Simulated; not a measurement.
Reactions of CH$_{6}$F$_{2}$Si$_{2}$, SMILES `F[SiH2]C[SiH2]F`.

Program: an electronic-structure code. Geometries: PBE0-D4/def2-TZVP. ΔE: electronic, gas phase. CCSD(T)/CBS is the MP2 limit (def2-TZVPP, def2-QZVPP) plus CCSD(T) − MP2 in def2-TZVPP, frozen cores. This one scheme is used for every species. Double bonds are as drawn, so ΔE can hold a change between cis and trans. One conformer a species, not always the lowest.

Order these by ΔE at CCSD(T)/CBS, lowest first. (An estimate is asked.)
A. `F[SiH2]C[SiH2]F` + `[SiH3]O[SiH2][SiH3]` → `F[SiH2]O[SiH2][SiH3]` + `F[SiH2]C[SiH3]`
B. `F[SiH2]C[SiH2]F` + `BC` → `C[SiH2]F` + `BC[SiH2]F`
C. `F[SiH2]C[SiH2]F` + `NC/C(O)=C\F` → `O/C(=C\F)[SiH2]F` + `NCC[SiH2]F`
D. `F[SiH2]C[SiH2]F` + `BC(=C)O` → `BC(=C)O[SiH2]F` + `C[SiH2]F`
E. `F[SiH2]C[SiH2]F` + `C=N` → `C=N[SiH2]F` + `C[SiH2]F`
F. `F[SiH2]C[SiH2]F` + `CO[SiH](O)F` → `CO[SiH](F)O[SiH2]F` + `C[SiH2]F`
G. `F[SiH2]C[SiH2]F` + `N[Si](O)(O)F` → `O[Si](O)(F)N[SiH2]F` + `C[SiH2]F`

F (-119.3 kJ/mol), D (-89.4 kJ/mol), G (-68.6 kJ/mol), E (-42.0 kJ/mol), A (-18.9 kJ/mol), B (-10.0 kJ/mol), C (+33.0 kJ/mol).

Largest T1 diagnostic: 0.013, for `C=N[SiH2]F`.

Wall times of runs on species here: PBE0-D4/def2-TZVP vibrational analysis (11 runs), 11 s to 6.5 min each. They ran on 2 to 4 threads of various AMD EPYC, Arm Neoverse and Intel Xeon processors (where recorded). Some shared hosts; development build.
